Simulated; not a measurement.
The numbers below are computed, except where a source is named.
Question: Spin polarisation of the 6s1 shell in the thallium ion Tl2+. Start: [Xe] 4f14 5d10 6s(up 0.5, down 0.5); electrons of 6s are moved from spin down to spin up, other shells keep equal spins. Level of theory: scalar-relativistic Kohn-Sham, r2SCAN, spin-polarised, spherical densities, finite nucleus; meta-GGA in the generalised Kohn-Sham scheme; Fermi nuclear charge, rms radius of each element as measured or else 0.836 A^(1/3) + 0.57 fm (a radial shooting solver on a logarithmic mesh with Libxc functionals). Estimate the energy gained and the exchange splitting at a moment of 1 Bohr magnetons.

Answer: At moment 1 the spin-polarisation energy is -0.448 eV and the 6s exchange splitting 1.814 eV, that is 1.814 eV per Bohr magneton; E = -I m^2/4 would give I = 1.792 eV.

Run times: two timed runs behind this took 0.32 s of wall time each, on one thread (processor not recorded).
